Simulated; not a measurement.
Program: an electronic-structure code.

Input:

```yaml
crystal:
  lattice:
    - [5.048742, 0.0, 0.0]
    - [0.0, 5.048742, 0.0]
    - [0.0, 0.0, 16.800934]
  atoms:
    - { symbol: H, position: [0.4277868, 0.0, 0.0595205] }
    - { symbol: H, position: [0.0722132, 0.0, 0.0595205] }
    - { symbol: H, position: [0.9277868, 0.0, 0.0595205] }
    - { symbol: H, position: [0.5722132, 0.0, 0.0595205] }
    - { symbol: H, position: [0.4277868, 0.5, 0.0595205] }
    - { symbol: H, position: [0.0722132, 0.5, 0.0595205] }
    - { symbol: H, position: [0.9277868, 0.5, 0.0595205] }
    - { symbol: H, position: [0.5722132, 0.5, 0.0595205] }
    - { symbol: C, position: [0.25, 0.0, 0.0972982] }
    - { symbol: C, position: [0.75, 0.0, 0.0972982] }
    - { symbol: C, position: [0.25, 0.5, 0.0972982] }
    - { symbol: C, position: [0.75, 0.5, 0.0972982] }
    - { symbol: C, position: [0.25, 0.25, 0.1504202] }
    - { symbol: C, position: [0.75, 0.25, 0.1504202] }
    - { symbol: C, position: [0.25, 0.75, 0.1504202] }
    - { symbol: C, position: [0.75, 0.75, 0.1504202] }
    - { symbol: C, position: [-0.00477525, 0.25918833, 0.1964447] }
    - { symbol: C, position: [0.5024125, 0.26661615, 0.19751274] }
    - { symbol: C, position: [-0.00343256, 0.75613565, 0.20941193] }
    - { symbol: C, position: [0.49862317, 0.75781245, 0.2029098] }
    - { symbol: C, position: [0.01196505, 0.01556198, 0.2574509] }
    - { symbol: C, position: [0.49132034, 0.00554291, 0.25529481] }
    - { symbol: C, position: [0.00135433, 0.47915306, 0.2579846] }
    - { symbol: C, position: [0.50224452, 0.47784782, 0.25822456] }
    - { symbol: C, position: [0.24066582, 0.09044289, 0.29762907] }
    - { symbol: C, position: [0.75177672, 0.07474465, 0.30118677] }
    - { symbol: C, position: [0.24503926, 0.41755321, 0.30768166] }
    - { symbol: C, position: [0.73642169, 0.40292226, 0.30793885] }
    - { symbol: Cl, position: [0.76234338, -0.10234829, 0.3898051] }
    - { symbol: Cl, position: [0.2476243, 0.59857023, 0.39530831] }
    - { symbol: Cl, position: [0.74314194, 0.39711188, 0.42201393] }
    - { symbol: C, position: [0.21839524, 0.79976218, 0.64677059], spin: 1.0 }
    - { symbol: F, position: [0.07353116, 0.6116189, 0.62208031] }
    - { symbol: F, position: [0.43793361, 0.79329856, 0.60448524] }
magnetization:
  spin_polarized: true
basis:
  ecutwfc: 420.0
kpoints:
  mp_grid: { grid: [2, 2, 1] }
hamiltonian:
  xc: pbe
  pseudopotentials: { kind: paw, paw: { folder: soft_1 } }
scf:
  occupations: { method: fermi_dirac, width: 0.02 }
  lower_state_search: "off"
  max_iter: 67
md:
  timestep: -0.5
  n_steps: 25
  ensemble: nvt_langevin
  temperature: 750.0
  initial_velocities: maxwell_boltzmann
  seed: 985509
  friction: 0.05
  constraints: [{ sites: [0, 1, 2, 3, 4, 5, 6, 7, 8, 9, 10, 11, 12, 13, 14, 15] }]
```

Command:

```bash
$ dft run input.yaml --threads 2 --pin off --max-ram 5120MiB --backend cpu --events-out ev --progress --plain --runs-dir out
```

Task: What does the program answer?

Result: The input was rejected before any iteration.

```
Error: invalid value for `md.timestep`: must be finite and > 0; got -0.5 fs
```

Timing: the PBE dynamics run behind this (34 atoms in its input) lasted 0.02 s of wall time on 2 threads of Intel Xeon Platinum 8488C (Sapphire Rapids). The host was shared, so the time is rough. The program was a development build.
